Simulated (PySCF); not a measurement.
An unknown gives this computed stick spectrum. Computed with TDDFT wB97X-D/def2-SVPD, vertical, gas phase, core orbitals frozen in the response in PySCF. Geometries: GFN2-xTB, one conformer each.

| state | E (eV) | f |
| --- | --- | --- |
| S1 | 3.91 | 0.0010 |
| S2 | 5.38 | 0.0009 |
| S3 | 5.92 | 0.012 |
| S4 | 6.17 | 0.240 |
| S5 | 6.63 | 0.032 |
| S6 | 7.06 | 0.0007 |
| S7 | 7.54 | 0.029 |
| S8 | 7.57 | 0.0075 |

Question: Which structure fits? All have the formula C4H9NOSi.
A. `C=C[SiH2]NC(C)=O`
B. `O=CN1CCC[SiH2]1`
C. `C=N[C@H]1CC[SiH2]O1`
D. `C=CCNC(=O)[SiH3]`
E. `C=C([SiH2]N)C(C)=O`

Answer: E. Its S1, at 3.91 eV, is the lowest among the candidates; the nearest of the others has S1 at 4.90 eV. S1 is HOMO-1→LUMO (48%), HOMO→LUMO (46%). Löwdin shares by element: HOMO nitrogen 36%, oxygen 20%, silicon 10%, hydrogen 8% or more (atoms not listed hold the other 26%); LUMO carbon 64% or more, oxygen 20% (atoms not listed hold the other 16%). At the same level the other candidates give, for their lowest levels:
- `C=CCNC(=O)[SiH3]`: 4.90 eV (f 0.003); 6.62 eV (f 0.189); 6.75 eV (f 0.075); 7.08 eV (f 0.079); 7.19 eV (f 0.185); T1 4.33 eV; HOMO -8.90, LUMO 1.41 eV
- `C=C[SiH2]NC(C)=O`: 5.80 eV (f 0.000); 6.70 eV (f 0.002); 7.05 eV (f 0.033); 7.22 eV (f 0.247); 7.33 eV (f 0.128); T1 4.44 eV; HOMO -9.53, LUMO 1.22 eV
- `C=N[C@H]1CC[SiH2]O1`: 5.07 eV (f 0.001); 7.25 eV (f 0.002); 7.60 eV (f 0.006); 7.66 eV (f 0.189); 7.69 eV (f 0.003); T1 4.34 eV; HOMO -9.27, LUMO 1.49 eV
- `O=CN1CCC[SiH2]1`: 5.61 eV (f 0.001); 6.77 eV (f 0.150); 7.11 eV (f 0.011); 7.31 eV (f 0.007); 7.73 eV (f 0.025); T1 5.14 eV; HOMO -9.27, LUMO 1.96 eV

Conformer computed: `[CH2:1]=[C:2]([SiH2:3][NH2:4])[C:5]([CH3:6])=[O:7]`: C1–C2–Si3–N4 -7°, C1–C2–C5–C6 16°, H–N4–Si3–C2 171°, H–N4–Si3–C2 -55°.
Triplets come from the Tamm–Dancoff approximation.

Time and hardware: 5 timed runs behind this (TDDFT wB97X-D/def2-SVPD; inputs of 16 atoms) needed 40 to 94 s of wall time each (median 83 s), on one thread of various Arm Neoverse and Intel Xeon processors. The hosts were shared with other jobs, which can slow a run.
